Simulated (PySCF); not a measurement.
Isomers C₄H₅F₃N₂:

A. SMILES C=C/C(=N\N)C(F)(F)F
B. SMILES C=N/N=C(/C)C(F)(F)F
C. `FC(F)(F)C1=NNCC1`

Spectrum 1. 1H NMR (500 MHz, computed): δ 6.38 (m, 1H), 6.29 (br s, 2H), 6.14 (m, 1H), 5.86 (m, 1H). 13C{1H} NMR (computed): δ 131.4 (C), 129.9 (C), 126.5 (CH2), 121.2 (CH).

Spectrum 2. 1H NMR (500 MHz, computed): δ 5.18 (br s, 1H), 3.86 (m, 2H), 3.02 (m, 2H). 13C{1H} NMR (computed): δ 135.6 (C), 131.8 (C), 49.9 (CH2), 31.8 (CH2).

Spectrum 3. 1H NMR (500 MHz, computed): δ 6.11 (m, 1H), 6.01 (m, 1H), 2.23 (s, 3H). 13C{1H} NMR (computed): δ 131.8 (C), 116.2 (C), 112.2 (CH2), 20.1 (CH3).

PySCF 2.14.0 with density-fitted response routines calculation with PBE0/pcSseg-1 with gauge-including orbitals and geometry: GFN2-xTB; in vacuum, equivalent nuclei averaged, single conformer, no relativistic terms.

Chemical shifts δ = σref − σ; TMS for 1H and 13C, all at this level. Splittings of carbon signals by F and P are missing where no couplings were computed. Where no couplings were computed, multiplicities follow the n + 1 count of equivalent neighbours, and m marks all less simple cases (inequivalent or close neighbours, rings, F or P nearby). Shifts are as computed. Against solution values, carbons near 30 ppm lie about +3 ppm off and those near 130 ppm about +5 ppm. Of 1211 compounds with measured shifts, 218 miss one by over three times the rms of a fit or turn the order of signals round; such compounds aren't used in these exercises. OH and NH positions are gas-phase values without hydrogen bonding to other molecules.

Q: Match each spectrum to its structure.

A: 1–A, 2–C, 3–B.

- Spectrum 1 (A): 4 13C signals; δC 131.4 is a CF3 carbon; δC 126.5 is a terminal =CH2 carbon.
- Spectrum 2 (C): 4 13C signals; δC 131.8 is a CF3 carbon; δC 49.9 is an sp3 CH2 bonded to N.
- Spectrum 3 (B): 4 13C signals; δC 131.8 is a CF3 carbon; δC 20.1 is a methyl carbon.

Time and hardware: 3 timed runs behind this (PBE0/pcSseg-1 NMR shielding; inputs of 14 atoms) took 24 to 28 s of wall time each, on one thread of Arm Neoverse V1 (where recorded). Some hosts were shared with other jobs, which can slow a run.
